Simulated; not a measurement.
Fm I, 100 electrons, occupied as [Rn] 5f10 6d2 7s2 (not the ground configuration).

Method: scalar-relativistic Kohn-Sham, LDA (Slater exchange, Perdew-Wang correlation), spin-polarised, spherical densities, finite nucleus; open shells are filled with parallel spins first (spin-orbit coupling, left out, can overturn this in heavy ions); Fermi nuclear charge, rms radius 5.89 fm (estimated from 0.836 A^(1/3) + 0.57 fm); computed with a radial shooting solver on a logarithmic mesh with Libxc functionals.

Energy parts (hartree):
| part | energy |
|---|---|
| total | -34675.6498 |
| kinetic | 42350.9974 |
| electron-nucleus | -89218.2194 |
| Hartree | 12724.9926 |
| exchange-correlation | -533.4203 |

Orbitals (lengths in bohr, moments of r in powers of bohr; <r^-3> diverges for s and p1/2):
[
 {"orbital": "1s up", "occ.": "1", "eigenvalue (hartree)": "-5235.588", "<r^2>": "0.0002052", "<r>": "0.01201", "<r^-3>": "-"},
 {"orbital": "1s down", "occ.": "1", "eigenvalue (hartree)": "-5235.588", "<r^2>": "0.0002052", "<r>": "0.01201", "<r^-3>": "-"},
 {"orbital": "2s up", "occ.": "1", "eigenvalue (hartree)": "-1012.101", "<r^2>": "0.003030", "<r>": "0.05035", "<r^-3>": "-"},
 {"orbital": "2s down", "occ.": "1", "eigenvalue (hartree)": "-1012.099", "<r^2>": "0.003030", "<r>": "0.05035", "<r^-3>": "-"},
 {"orbital": "2p up", "occ.": "3", "eigenvalue (hartree)": "-814.0960", "<r^2>": "0.002846", "<r>": "0.04812", "<r^-3>": "68270"},
 {"orbital": "2p down", "occ.": "3", "eigenvalue (hartree)": "-814.0937", "<r^2>": "0.002845", "<r>": "0.04812", "<r^-3>": "68270"},
 {"orbital": "3s up", "occ.": "1", "eigenvalue (hartree)": "-262.4737", "<r^2>": "0.01945", "<r>": "0.1302", "<r^-3>": "-"},
 {"orbital": "3s down", "occ.": "1", "eigenvalue (hartree)": "-262.4513", "<r^2>": "0.01945", "<r>": "0.1302", "<r^-3>": "-"},
 {"orbital": "3p up", "occ.": "3", "eigenvalue (hartree)": "-208.5422", "<r^2>": "0.02163", "<r>": "0.1364", "<r^-3>": "17120"},
 {"orbital": "3p down", "occ.": "3", "eigenvalue (hartree)": "-208.5186", "<r^2>": "0.02162", "<r>": "0.1364", "<r^-3>": "17120"},
 {"orbital": "3d up", "occ.": "5", "eigenvalue (hartree)": "-167.5371", "<r^2>": "0.01815", "<r>": "0.1247", "<r^-3>": "1750"},
 {"orbital": "3d down", "occ.": "5", "eigenvalue (hartree)": "-167.5174", "<r^2>": "0.01815", "<r>": "0.1247", "<r^-3>": "1750"},
 {"orbital": "4s up", "occ.": "1", "eigenvalue (hartree)": "-70.24312", "<r^2>": "0.08820", "<r>": "0.2796", "<r^-3>": "-"},
 {"orbital": "4s down", "occ.": "1", "eigenvalue (hartree)": "-70.22611", "<r^2>": "0.08820", "<r>": "0.2796", "<r^-3>": "-"},
 {"orbital": "4p up", "occ.": "3", "eigenvalue (hartree)": "-52.68197", "<r^2>": "0.1055", "<r>": "0.3049", "<r^-3>": "4704"},
 {"orbital": "4p down", "occ.": "3", "eigenvalue (hartree)": "-52.66607", "<r^2>": "0.1055", "<r>": "0.3049", "<r^-3>": "4704"},
 {"orbital": "4d up", "occ.": "5", "eigenvalue (hartree)": "-37.07416", "<r^2>": "0.1141", "<r>": "0.3151", "<r^-3>": "445.4"},
 {"orbital": "4d down", "occ.": "5", "eigenvalue (hartree)": "-37.05656", "<r^2>": "0.1140", "<r>": "0.3150", "<r^-3>": "445.4"},
 {"orbital": "4f up", "occ.": "7", "eigenvalue (hartree)": "-21.28176", "<r^2>": "0.1078", "<r>": "0.3047", "<r^-3>": "102.8"},
 {"orbital": "4f down", "occ.": "7", "eigenvalue (hartree)": "-21.25783", "<r^2>": "0.1077", "<r>": "0.3046", "<r^-3>": "102.8"},
 {"orbital": "5s up", "occ.": "1", "eigenvalue (hartree)": "-16.48297", "<r^2>": "0.3586", "<r>": "0.5664", "<r^-3>": "-"},
 {"orbital": "5s down", "occ.": "1", "eigenvalue (hartree)": "-16.41384", "<r^2>": "0.3578", "<r>": "0.5658", "<r^-3>": "-"},
 {"orbital": "5p up", "occ.": "3", "eigenvalue (hartree)": "-10.82645", "<r^2>": "0.4631", "<r>": "0.6424", "<r^-3>": "1225"},
 {"orbital": "5p down", "occ.": "3", "eigenvalue (hartree)": "-10.74283", "<r^2>": "0.4620", "<r>": "0.6416", "<r^-3>": "1230"},
 {"orbital": "5d up", "occ.": "5", "eigenvalue (hartree)": "-5.46367", "<r^2>": "0.6214", "<r>": "0.7400", "<r^-3>": "97.79"},
 {"orbital": "5d down", "occ.": "5", "eigenvalue (hartree)": "-5.37031", "<r^2>": "0.6204", "<r>": "0.7393", "<r^-3>": "98.19"},
 {"orbital": "5f up", "occ.": "7", "eigenvalue (hartree)": "-0.56198", "<r^2>": "1.304", "<r>": "1.039", "<r^-3>": "12.56"},
 {"orbital": "5f down", "occ.": "3", "eigenvalue (hartree)": "-0.46833", "<r^2>": "1.331", "<r>": "1.047", "<r^-3>": "12.48"},
 {"orbital": "6s up", "occ.": "1", "eigenvalue (hartree)": "-2.53174", "<r^2>": "1.682", "<r>": "1.227", "<r^-3>": "-"},
 {"orbital": "6s down", "occ.": "1", "eigenvalue (hartree)": "-2.44529", "<r^2>": "1.693", "<r>": "1.231", "<r^-3>": "-"},
 {"orbital": "6p up", "occ.": "3", "eigenvalue (hartree)": "-1.17089", "<r^2>": "2.683", "<r>": "1.543", "<r^-3>": "197.7"},
 {"orbital": "6p down", "occ.": "3", "eigenvalue (hartree)": "-1.09755", "<r^2>": "2.718", "<r>": "1.552", "<r^-3>": "194.1"},
 {"orbital": "6d up", "occ.": "2", "eigenvalue (hartree)": "-0.11582", "<r^2>": "9.067", "<r>": "2.742", "<r^-3>": "5.823"},
 {"orbital": "6d down", "occ.": "0", "eigenvalue (hartree)": "-0.07117", "<r^2>": "11.12", "<r>": "2.995", "<r^-3>": "4.981"},
 {"orbital": "7s up", "occ.": "1", "eigenvalue (hartree)": "-0.21484", "<r^2>": "13.10", "<r>": "3.402", "<r^-3>": "-"},
 {"orbital": "7s down", "occ.": "1", "eigenvalue (hartree)": "-0.18132", "<r^2>": "14.36", "<r>": "3.552", "<r^-3>": "-"}
]

The highest occupied level is 6d up at -3.152 eV. Summed over all electrons, <r^2> = 91.83 bohr^2, which gives a Langevin (diamagnetic) susceptibility term of -72.7 x 10^-6 cm^3/mol. The electron density at the nucleus is 1.362e+07 e/bohr^3 (large components only). The density falls to 0.001 e/bohr^3 at r = 5.05 bohr. The spin density at the nucleus is 1.86 e/bohr^3 (1s -0.05, 2s -5.14, 3s -17.78, 4s 12.93, 5s -60.16, 6s 33.17, 7s 38.89). Spin moment in Bohr magnetons: 6.

Run time: the run behind this needed 0.21 s on one thread (processor not recorded).
